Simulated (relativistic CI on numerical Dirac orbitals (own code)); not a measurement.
**Line list: Electric-dipole lines, Lv XXXIX**

Computed by Dirac-Coulomb-Breit CI, separate exchange-only KLI orbitals for each configuration, model QED, unscaled Slater integrals (own radial code, finite nucleus).

CI space (outside the closed core [Kr] 4d10 4f14): 5s2.5p6.5d10, 5s2.5p6.5d9.5f, 5s2.5p6.5d9.6s, 5s2.5p6.5d9.5g, 5s2.5p5.5d10.5f, 5s2.5p6.5d9.6p, 5s2.5p5.5d10.5g, 5s.5p6.5d10.5f, 5s2.5p6.5d9.6d, 5s2.5p5.5d10.6s, 5s.5p6.5d10.5g, 5s2.5p6.5d9.6f, 5s2.5p6.5d9.7s, 5s2.5p5.5d10.6p, 5s2.5p6.5d9.7p, 5s2.5p6.5d9.6g, 5p6.5d10.5f2, 5p6.5d9.5f3, 5p6.5d9.5f2.6s, 5p6.5d9.5f2.5g, 5p5.5d10.5f3, 5p6.5d9.5f2.6p, 5p5.5d10.5f2.5g. Double excitations out of closed p, d and f shells are left out; levels of such configurations are missing from the list, as are those of other unlisted configurations, and high levels can miss mixing partners. These lack a partner that the ground configuration has and come out too high: 5s2.5p6.5d9.6d, 5s2.5p5.5d10.6s, 5s2.5p6.5d9.6f, 5s2.5p6.5d9.7s, 5s2.5p5.5d10.6p.

```
λ vac (nm)                      Lower                        Upper   A (s⁻¹)  E lower (eV)  E upper (eV)
    2.4186      5s2.5p6.5d10 1S_0 [1]   5s2.5p5.5d10.6s 1P°_1 [59]  5.90e+12         0.000       512.634
    2.4759  5s2.5p6.5d9.5f 3H°_4 [14]   5s2.5p5.5d10.5f 3G_3 [128]  9.30e+12       265.974       766.733
    3.3012      5s2.5p6.5d10 1S_0 [1]    5s2.5p6.5d9.6p 3D°_1 [29]  4.00e+12         0.000       375.575
    4.0734      5s2.5p6.5d10 1S_0 [1]    5s2.5p6.5d9.5f 1P°_1 [23]  1.28e+13         0.000       304.375
    4.7812   5s2.5p6.5d9.5f 3P°_1 [3]     5s2.5p6.5d9.5g 3D_1 [47]  2.11e+12       217.627       476.943
    4.8532   5s2.5p6.5d9.5f 3D°_2 [5]     5s2.5p6.5d9.5g 3G_3 [48]  1.14e+12       221.557       477.025
    4.8998   5s2.5p6.5d9.5f 3F°_3 [6]     5s2.5p6.5d9.5g 3G_3 [48]  1.37e+12       223.985       477.025
    4.9175   5s2.5p6.5d9.5f 3F°_3 [6]     5s2.5p6.5d9.5g 1G_4 [45]  1.02e+12       223.985       476.112
    4.9236   5s2.5p6.5d9.5f 1D°_2 [9]    5s2.5p5.5d10.5f 1F_3 [52]  1.59e+12       232.138       483.955
    4.9704   5s2.5p6.5d9.5f 3H°_6 [8]    5s2.5p5.5d10.5f 3G_5 [50]  9.32e+11       231.000       480.446
    4.9827   5s2.5p6.5d9.5f 3G°_4 [7]     5s2.5p6.5d9.5g 1H_5 [43]  1.33e+12       224.461       473.292
    4.9872  5s2.5p6.5d9.5f 3H°_4 [14]     5s2.5p6.5d9.5g 3I_5 [60]  1.73e+12       265.974       514.579
    4.9966   5s2.5p6.5d9.5f 3H°_5 [4]     5s2.5p6.5d9.5g 3I_6 [40]  1.69e+12       220.911       469.048
    4.9971  5s2.5p6.5d9.5f 3F°_4 [10]    5s2.5p5.5d10.5f 3F_4 [51]  1.23e+12       235.500       483.614
    5.0307  5s2.5p6.5d9.5f 3G°_5 [11]    5s2.5p5.5d10.5f 3F_4 [51]  1.03e+12       237.159       483.614
    5.0443  5s2.5p6.5d9.5f 3D°_3 [12]    5s2.5p5.5d10.5f 1F_3 [52]  1.36e+12       238.162       483.955
    5.0513  5s2.5p6.5d9.5f 3D°_3 [12]    5s2.5p5.5d10.5f 3F_4 [51]  1.02e+12       238.162       483.614
    5.0617  5s2.5p6.5d9.5f 3F°_4 [10]    5s2.5p5.5d10.5f 3G_5 [50]  1.04e+12       235.500       480.446
    5.0962  5s2.5p6.5d9.5f 3G°_5 [11]    5s2.5p5.5d10.5f 3G_5 [50]  7.41e+11       237.159       480.446
    5.0977   5s2.5p6.5d9.6s 3D_3 [15]   5s2.5p5.5d10.6s 3P°_2 [58]  2.22e+12       267.005       510.222
    5.1193   5s2.5p6.5d9.5g 3I_7 [41]  5s2.5p5.5d10.5g 3H°_6 [111]  1.72e+12       469.616       711.806
    5.1859   5s2.5p6.5d9.5f 3H°_5 [4]    5s2.5p5.5d10.5f 3G_4 [37]  1.17e+12       220.911       459.989
    5.1886  5s2.5p6.5d9.5f 3G°_4 [22]     5s2.5p6.5d9.5g 3H_5 [66]  1.55e+12       282.765       521.718
    5.1960   5s2.5p6.5d9.5f 3H°_6 [8]     5s2.5p6.5d9.5g 3I_7 [41]  1.57e+12       231.000       469.616
    5.2047  5s2.5p6.5d9.5f 3G°_5 [11]     5s2.5p6.5d9.5g 3H_6 [44]  1.45e+12       237.159       475.373
    5.2078  5s2.5p6.5d9.5f 3H°_5 [20]     5s2.5p6.5d9.5g 3I_6 [63]  1.60e+12       279.556       517.631
    5.2708   5s2.5p6.5d9.5f 3H°_6 [8]    5s2.5p5.5d10.5f 3G_5 [39]  7.14e+11       231.000       466.230
    5.8346  5s2.5p6.5d9.6p 3F°_3 [27]     5s2.5p6.5d9.6d 3G_4 [69]  1.62e+12       326.815       539.313
    6.7407   5s2.5p6.5d9.6s 3D_3 [15]    5s2.5p6.5d9.6p 3F°_4 [31]  9.99e+11       267.005       450.938
    11.471  5s2.5p6.5d9.6p 3F°_4 [31]     5s2.5p6.5d9.6d 3G_5 [73]  3.63e+11       450.938       559.020
```

Terms are leading LS components. Brackets give the number of a level in order of energy, since labels repeat. The list gives strong lines, with weight on those to low levels, without lines whose two gauges differ by over a factor of 2.5, among the lowest 177 of 4108 levels, so that lines to higher ones, which can be the strongest, are missing. Levels whose partners in the same complex of configurations lie outside the list can be far off, and so can their lines. Rates are taken at the computed energies, electric ones in the length gauge.

At this charge energies of transitions that change n are usually good to better than 1 %, and those within a shell (Δn = 0) to a few per cent.

LS names give the leading component of a level, which can be under half, so a name can repeat, a term be missing and a line seem to break the LS rules.

The run behind this needed 4.1 s (wall time) on one thread of Arm Neoverse V2. The host was shared with other jobs, which can slow a run.
